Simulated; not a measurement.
Am4+, 91 electrons, occupied as [Rn] 5f4.5 7s0.5 (fractional occupations, a model configuration). Method: Dirac Kohn-Sham, PBEsol, spin-unpolarised, spherical densities, finite nucleus; open shells are shared between the two j in proportion to 2j + 1; Fermi nuclear charge, rms radius 5.9048 fm; computed with a radial shooting solver on a logarithmic mesh with Libxc functionals.

Normalised radial functions P(r) = r R(r) (large component), r in bohr:

| r | 6p1/2 | 5f7/2 |
|---|---|---|
| 0.00115 | 0.0156 | 0.0000 |
| 0.001558 | 0.0206 | 0.0000 |
| 0.002129 | 0.0277 | 0.0000 |
| 0.002885 | 0.0372 | 0.0000 |
| 0.003941 | 0.0508 | 0.0000 |
| 0.005384 | 0.0695 | 0.0000 |
| 0.007297 | 0.0937 | 0.0000 |
| 0.009968 | 0.1246 | 0.0001 |
| 0.01351 | 0.1578 | 0.0004 |
| 0.01846 | 0.1860 | 0.0013 |
| 0.02521 | 0.1902 | 0.0039 |
| 0.03417 | 0.1457 | 0.0106 |
| 0.04669 | 0.0296 | 0.0279 |
| 0.06327 | -0.1344 | 0.0662 |
| 0.08644 | -0.2595 | 0.1441 |
| 0.1181 | -0.1924 | 0.2719 |
| 0.16 | 0.0951 | 0.4212 |
| 0.2186 | 0.3605 | 0.5102 |
| 0.2963 | 0.2137 | 0.4038 |
| 0.4048 | -0.3048 | 0.0274 |
| 0.553 | -0.5331 | -0.5016 |
| 0.7495 | -0.0413 | -0.9000 |
| 1.024 | 0.7227 | -0.9827 |
| 1.388 | 0.9900 | -0.7804 |
| 1.896 | 0.6867 | -0.4621 |
| 2.59 | 0.2656 | -0.1962 |
| 3.51 | 0.0560 | -0.0563 |
| 4.795 | 0.0050 | -0.0087 |
| 6.499 | 0.0002 | -0.0006 |
| 8.879 | 0.0000 | 0.0000 |

6p1/2: eigenvalue -73.895 eV, 4 radial nodes at r = 0.0495, 0.147, 0.340, 0.762 bohr, <r> = 1.47 bohr, 90 % of the charge inside 2.10 bohr. 5f7/2: eigenvalue -47.000 eV, 1 radial node at r = 0.412 bohr, <r> = 1.18 bohr, 90 % of the charge inside 1.84 bohr.

The calculation behind this took 0.34 s of wall time on one thread (processor not recorded).
